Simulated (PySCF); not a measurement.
A GIAO shielding run with PySCF 2.14 (density fitting, non-relativistic, gas phase) on SMILES CS[SiH2]NC(C)C, C$_{4}$H$_{13}$NSSi:

```
$ OMP_NUM_THREADS=1 python probes_run.py task.json out

{"job": {"kind": "nmr", "xc": "PBE0", "basis": "pcSseg-1"}, "charge": 0, "multiplicity": 1}
C      3.427744     0.204212    -0.352232
S      2.687037     1.476530     0.717507
Si     0.726284     1.592830    -0.145080
N      0.002700     0.066069     0.113560
C     -1.324965    -0.280519    -0.349869
C     -1.399441    -1.783278    -0.611102
C     -2.398794     0.157070     0.645977
H      3.518492     0.592135    -1.361983
H      2.809498    -0.687192    -0.343493
H      4.410190    -0.016575     0.051162
H      0.151122     2.772748     0.494634
H      0.849992     1.766029    -1.590050
H      0.244449    -0.441682     0.954643
H     -1.476918     0.257802    -1.290901
H     -2.369086    -2.048026    -1.024057
H     -0.626750    -2.080134    -1.315819
H     -1.253334    -2.334404     0.316071
H     -2.260978    -0.353981     1.596614
H     -2.332897     1.228808     0.815695
H     -3.389492    -0.077764     0.265991
```

Hardware: 1 thread of an Arm Neoverse V1, shared host. The job also computes population analyses, field gradients.

(1) How large is the calculation?

(2) How long does it take, and how much memory does it need?

## Answers

(1) 74 electrons, 198 basis functions and 1068 auxiliary functions.

(2) 34 s of wall time, with 13 SCF cycles and 4 response iterations; peak memory 0.88 GiB. Times on a shared host scatter by some tens of per cent.
